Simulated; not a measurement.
Values are calculated unless marked as measured or tabulated.
Exchange energies: the exact (Fock) value of the Kohn-Sham orbitals and density-functional approximations, in hartree. Species: Ac2+ [Rn] 7s1; Pd [Kr] 4d10. Level of theory: non-relativistic Kohn-Sham, LDA (Slater exchange, Perdew-Wang correlation), spin-polarised, spherical densities, point nucleus (a radial shooting solver on a logarithmic mesh with Libxc functionals). Every spin shell is full or empty, so the densities are truly spherical. Functionals are evaluated on that one density, not self-consistently.

| functional | Ac2+ | Pd |
|---|---|---|
| exact | -407.973 | -138.869 |
| LDA | -393.02 | -132.01 |
| PBE | -406.45 | -138.38 |
| PBEsol | -400.79 | -135.74 |
| revPBE | -406.77 | -138.58 |
| PW91 | -408.00 | -138.97 |
| WC | -405.41 | -137.74 |
| AM05 | -393.74 | -132.50 |
| SOGGA | -400.77 | -135.72 |
| EV93 | -405.59 | -138.63 |
| revTPSS | -404.17 | -137.71 |
| SCAN | -407.98 | -139.19 |
| r2SCAN | -406.99 | -138.82 |
| MS2 | -405.09 | -138.18 |
| Tao-Mo | -404.43 | -137.87 |
| TASK | -400.69 | -135.72 |

Of two timed runs behind this, the shorter took 0.31 s of wall time and the longer 0.44 s, on one thread (processor not recorded).
